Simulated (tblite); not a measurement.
Compound: C5H2FNS (charge -1 and doublet state).
InChI=1S/C5H2FNS/c6-4-1-2-8-5(4)3-7/h1-2H/q-1

Computed values, GFN2-xTB/tblite, gas phase, harmonic and unscaled. This tight-binding method is rough: wavenumbers can miss measured ones by several per cent, in bad cases by 10 to 20. Open shells enter through the occupations alone, without spin polarisation, and single modes of such species can be off by tens of per cent.

Harmonic wavenumbers (cm⁻¹): 106.9, 129.0, 200.3, 251.9, 320.6, 370.1, 394.5, 420.8, 482.9, 503.4, 592.1, 679.2, 775.4, 785.5, 903.1, 1049.5, 1165.8, 1193.1, 1374.7, 1444.8, 1510.6, 2255.3, 3081.2, 3147.3.

A = 2459, B = 1791, C = 1036 MHz; mass 126.989 u (most abundant isotopes); point group Cs, symmetry number 1; spin multiplicity 2.

What is the zero-point energy?

½Σν̃ = 11569 cm⁻¹ = 33.08 kcal/mol.

Entropy at 298.15 K, 1 bar (ideal gas, RRHO, classical rotation)?

Translation 40.46, rotation 28.65, vibration 17.34, spin (R ln 2) 1.38: S = 87.8 cal/(mol K).

And Cp and H(298.15 K) − H(0)?

Cp = 28.85 cal/(mol K), of which vibrations give 20.90 (their classical limit is 24 R = 47.7); H(298.15 K) − H(0) = 5.41 kcal/mol without the zero-point energy, 3.04 from vibrations.

Which modes carry the vibrational entropy at 298.15 K?

106.9 cm⁻¹: 3.32; 129.0 cm⁻¹: 2.96; 200.3 cm⁻¹: 2.13; 251.9 cm⁻¹: 1.72; 320.6 cm⁻¹: 1.31; 370.1 cm⁻¹: 1.08 cal/(mol K); the other 18 give 4.82 together.

Blend soft modes into free rotors: weight 1/[1 + (100 cm⁻¹/ν̃)⁴] for the oscillator and the rest for a rotor with moment μB/(μ + B), μ = h/(8π²ν), B = 10⁻⁴⁴ kg m². What vibrational entropy results?

17.03 cal/(mol K) in place of 17.34, which changes −T·S at 298.15 K by +0.09 kcal/mol.

How do the functions run with temperature in this model?

| T (K) | S (cal/(mol K)) | Cp (cal/(mol K)) | H − H(0) (kcal/mol) | G − H(0) (kcal/mol) | ln q(vib) |
| --- | --- | --- | --- | --- | --- |
| 50 | 57.0 | 9.9 | 0.42 | -2.42 | 0.08 |
| 100 | 65.1 | 14.2 | 1.02 | -5.49 | 0.52 |
| 373.15 | 94.7 | 32.7 | 7.72 | -27.63 | 4.89 |
| 500 | 105.0 | 37.6 | 12.19 | -40.31 | 7.04 |
| 750 | 121.5 | 43.7 | 22.43 | -68.72 | 10.95 |
| 1000 | 134.6 | 47.3 | 33.84 | -100.79 | 14.41 |

q(vib) and H(0) count from the zero-point level.

What must be added to the electronic energy to get the Gibbs energy at 298.15 K and 1 bar?

ZPE + [H(298.15 K) − H(0)] − T·S = 33.08 + 5.41 − 26.18 = 12.31 kcal/mol.

Hindered rotation and anharmonicity are outside this model.

The run took 0.21 s of wall time on Arm Neoverse V2, one thread, no GPU, shared host with 96 logical CPUs at a one-minute load of 53. This covers the Hessian and the dipole derivatives.
